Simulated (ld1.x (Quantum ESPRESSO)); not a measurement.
Plane-wave convergence, TM potential for radium (Ra)

```json
{
 "Element": "Ra",
 "Generator": "ld1.x (Quantum ESPRESSO) 7.5",
 "Type": "norm-conserving Troullier–Martins (Kleinman–Bylander form)",
 "Functional": "Wu–Cohen",
 "Relativity": "scalar-relativistic",
 "Frozen core": "[Rn]",
 "Valence charge": "2",
 "Reference configuration": "6d1 7s1 7p0",
 "Partial waves": "7s (bound): rc 3.58 bohr; 6d (bound): rc 4.92 bohr; 7p (bound, empty): rc 4.40 bohr",
 "Local potential": "the p channel",
 "Core correction": "none"
}
```

The pseudo-atom Hamiltonian at the reference potential is diagonalised in spherical Bessel functions j_l(qr) that vanish at 20 bohr, with q² up to the cutoff. All-electron valence levels (Ry): 7s -0.2290, 6d -0.0816, 7p -0.0674.

Task: How do the lowest levels (Ry) of each channel move with the cutoff, and are there ghosts?

Result:

| cutoff (Ry) | s #1 | s #2 | s #3 | d #1 | p #1 | f #1 | f #2 | Σ f·Δε (mRy) |
| --- | --- | --- | --- | --- | --- | --- | --- | --- |
| 8 | -0.6230 | -0.2288 | -0.0011 | -0.0816 | -0.0671 | 0.0777 | 0.1935 | 0.3 |
| 10 | -0.6231 | -0.2288 | -0.0011 | -0.0816 | -0.0671 | 0.0777 | 0.1935 | 0.2 |
| 12 | -0.6238 | -0.2290 | -0.0012 | -0.0816 | -0.0672 | 0.0777 | 0.1935 | 0.1 |
| 400 | -0.6244 | -0.2290 | -0.0012 | -0.0816 | -0.0672 | 0.0777 | 0.1935 | 0.0 |

Result: ghost state, extra bound levels that the all-electron valence spectrum of the same l lacks: s at -8.5 eV (a true bound ghost makes a file unfit for plane-wave use); 10 mRy is reached at 6 Ry and 1 mRy at 8 Ry.

Cost: the calculation behind this took 1.7 s of wall time on one thread (processor not recorded).
